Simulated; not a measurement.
Consider the redistribution: `B[SiH2]/C=C/O` + `BC` → `B[SiH2]C` + `B/C=C/O`.

Computed with an electronic-structure code on PBE0-D4/def2-TZVP structures; ΔE is electronic, products minus reactants. CCSD(T)/CBS is the MP2 limit (def2-TZVPP, def2-QZVPP) plus CCSD(T) − MP2 in def2-TZVPP, frozen cores. This one scheme is used for every species. Double bonds are as drawn, so ΔE can hold a change between cis and trans. DFT in def2-TZVPP. B3LYP here is the variant with VWN-RPA as its local correlation; programs differ in this. Each species was taken in one conformer, which may not be the lowest.

`B[SiH2]/C=C/O`:

```xyz
12

B     0.231    0.166    1.137
Si    1.790   -0.311    0.030
C     0.225    0.362   -0.701
C    -1.015   -0.187   -0.536
O    -2.124    0.545   -0.745
H    -0.003    1.202    1.677
H    -0.250   -0.848    1.560
H     2.080   -1.732   -0.278
H     2.912    0.588   -0.323
H     0.221    1.422   -0.947
H    -1.166   -1.251   -0.390
H    -2.901    0.044   -0.485
```

`BC`:

```xyz
7

B    -0.395    0.697    0.362
C     0.370   -0.498   -0.257
H    -0.751    0.674    1.507
H    -0.705    1.642   -0.306
H     0.939   -1.104    0.451
H    -0.439   -1.153   -0.628
H     0.980   -0.258   -1.129
```

`B[SiH2]C`:

```xyz
10

B     1.782    0.491   -0.169
Si   -0.201    0.628    0.130
C    -1.164   -0.976   -0.004
H     2.355   -0.541   -0.366
H     2.449    1.485   -0.142
H    -0.745    1.627   -0.841
H    -0.391    1.218    1.491
H    -0.801   -1.707    0.722
H    -2.229   -0.815    0.180
H    -1.055   -1.411   -1.001
```

`B/C=C/O`:

Cartesian coordinates in Å:
```
B -0.764 0.887 -1.070
C 0.211 0.429 -0.013
C 0.110 -0.825 0.473
O 0.877 -1.394 1.400
H -1.607 0.123 -1.452
H -0.720 1.988 -1.536
H 1.003 1.066 0.383
H -0.656 -1.510 0.123
H 1.547 -0.764 1.693
```

Question: Is it downhill or uphill in electronic energy at CCSD(T)/CBS, and by how much? (An estimate is asked.)

Answer: Computed: Downhill: ΔE = -46.5 kJ/mol.

Question: What do these levels give: PBE0-D4, PBE, B3LYP, HF/def2-TZVPP, SCS-MP2/def2-TZVPP, SCS-MP2/def2-QZVPP? (Estimate.)

Answer: the program gave: PBE0-D4 -30.4, PBE -27.1, B3LYP -62.4, HF/def2-TZVPP -115.8, SCS-MP2/def2-TZVPP -50.9, SCS-MP2/def2-QZVPP -50.8 kJ/mol.

Largest T1 diagnostic among the species: 0.013.

The D4 term adds +5.7 kJ/mol with B3LYP and +2.9 kJ/mol with PBE0; it sums over pairs of atoms, weighted by their polarisabilities, and B3LYP, whose exchange is more repulsive, gets the larger term. From PBE to PBE0 (25 % exact exchange), in def2-TZVPP and without D4, ΔE moves by −6.2 kJ/mol. In def2-TZVPP, CCSD(T) changes the Hartree–Fock value by +68.2 kJ/mol (the triples alone add +10.6 kJ/mol) and MP2 changes it by +83.2 kJ/mol.

Wall times of runs on species here (7 to 12 atoms): PBE0-D4/def2-TZVPP single point (4 runs), 1.3 to 2.3 s each on 2 to 4 threads; CCSD(T)/def2-QZVPP single point (2 runs), 6.5 to 7.5 s each on one NVIDIA H100 GPU, with 2 threads; PBE0-D4/def2-TZVP relaxation (4 runs), 12 to 35 s each on 2 to 4 threads; MP2/def2-QZVPP single point (2 runs), 17 to 19 s each on 2 to 4 threads; CCSD(T)/def2-TZVPP single point (4 runs), 2.2 s to 1.9 min each on 2 to 4 threads, plus one NVIDIA H100 GPU for one of the runs; PBE0-D4/def2-TZVP vibrational analysis (2 runs), 38 to 82 s each on 2 threads. They ran on AMD EPYC 7R13 or Arm Neoverse V2 (where recorded). Some hosts and some GPUs were shared with other jobs. The program was a development build.
